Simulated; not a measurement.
Reactions of C3H8AlCl, SMILES `C[CH](C)[AlH][Cl]`.

Gas-phase electronic energies from the program, PBE0-D4/def2-TZVP geometries. CCSD(T)/CBS is the MP2 limit (def2-TZVPP, def2-QZVPP) plus CCSD(T) − MP2 in def2-TZVPP, frozen cores. This one scheme is used for every species. Functionals use def2-TZVPP. B3LYP here is the variant with VWN-RPA as its local correlation; programs differ in this. Elements past krypton have def2 core potentials. For Cd, Ga, Mg outer-core shells are correlated without core-valence functions, which leaves a few kJ/mol of doubt a bond. Scalar relativity is left out up to krypton. Each species was taken in one conformer, which may not be the lowest. Close contacts that the SMILES don't draw, and that count in the energies: H···Al 1.99 Å in `B[NH][AlH][Cl]`.

```json
{"reaction": "`C[CH](C)[AlH][Cl]` + `CC(C)O[SiH](F)F` → `C[CH](C)[Al]([Cl])[CH](C)C` + `O[SiH](F)F`", "CCSD(T)/CBS(def2) (kJ/mol)": "-54"}
{"reaction": "`C[CH](C)[AlH][Cl]` + NH₃ → `C[CH](C)[AlH][NH2]` + HCl", "CCSD(T)/CBS(def2) (kJ/mol)": "76"}
{"reaction": "`C[CH](C)[AlH][Cl]` + `CC(C)OB(S)Cl` → `CC(C)[O][Al]([Cl])[CH](C)C` + `SBCl`", "CCSD(T)/CBS(def2) (kJ/mol)": "-12"}
{"reaction": "`C[CH](C)[AlH][Cl]` + `[NH2][GaH][SiH3]` → `C[CH](C)[AlH][NH2]` + `[SiH3][GaH][Cl]`", "CCSD(T)/CBS(def2) (kJ/mol)": "2"}
{"reaction": "`C[CH](C)[AlH][Cl]` + `CC(C)[O][Cd][NH2]` → `CC(C)[O][AlH][Cl]` + `C[CH](C)[Cd][NH2]`", "CCSD(T)/CBS(def2) (kJ/mol)": "?"}
{"reaction": "`C[CH](C)[AlH][Cl]` + `BNC(C)=O` → `B[NH][AlH][Cl]` + `CC(=O)C(C)C`", "CCSD(T)/CBS(def2) (kJ/mol)": "?"}
{"reaction": "`C[CH](C)[AlH][Cl]` + `CO[Si]O` → `C[O][AlH][Cl]` + `CC(C)[Si]O`", "CCSD(T)/CBS(def2) (kJ/mol)": "14"}
{"reaction": "`C[CH](C)[AlH][Cl]` + `CC(C)[O][Cd][OH]` → `CC(C)[O][Cd][O]C(C)C` + `[AlH2][Cl]`", "CCSD(T)/CBS(def2) (kJ/mol)": "47"}
{"reaction": "`C[CH](C)[AlH][Cl]` + `C[S][Mg][NH2]` → `C[S][AlH][Cl]` + `C[CH](C)[Mg][NH2]`", "CCSD(T)/CBS(def2) (kJ/mol)": "28"}
{"reaction": "`C[CH](C)[AlH][Cl]` + H₂S → `C[CH](C)[AlH][SH]` + HCl", "CCSD(T)/CBS(def2) (kJ/mol)": "?"}
```

Fill in the missing values. (An estimate is asked.)

The calculation gave: `C[CH](C)[AlH][Cl]` + `CC(C)[O][Cd][NH2]` → `CC(C)[O][AlH][Cl]` + `C[CH](C)[Cd][NH2]`: -114.6 kJ/mol; `C[CH](C)[AlH][Cl]` + `BNC(C)=O` → `B[NH][AlH][Cl]` + `CC(=O)C(C)C`: -84.4 kJ/mol; `C[CH](C)[AlH][Cl]` + H₂S → `C[CH](C)[AlH][SH]` + HCl: +48.7 kJ/mol.

Largest T1 diagnostic: 0.016, for `CC(C)[O][Cd][OH]`.

Wall times of runs on species here (2 to 23 atoms): PBE0-D4/def2-TZVPP single point (29 runs), 0.2 to 15 s each on 2 to 6 threads, plus one NVIDIA H100 GPU for 9 of the runs; MP2/def2-QZVPP single point (23 runs), 4.5 to 40 s each on 2 to 6 threads, plus one NVIDIA H100 GPU for 11 of the runs; CCSD(T)/def2-TZVPP single point (29 runs), 0.25 s to 15 min each on 2 to 6 threads, plus one NVIDIA H100 GPU for 12 of the runs; PBE0-D4/def2-TZVP vibrational analysis (21 runs), 1.5 s to 4.6 min each on 2 to 4 threads, plus one NVIDIA H100 GPU for 4 of the runs. They ran on various AMD EPYC, Arm Neoverse and Intel Xeon processors (where recorded). Some hosts and some GPUs were shared, so the times are rough. The program was a development build.
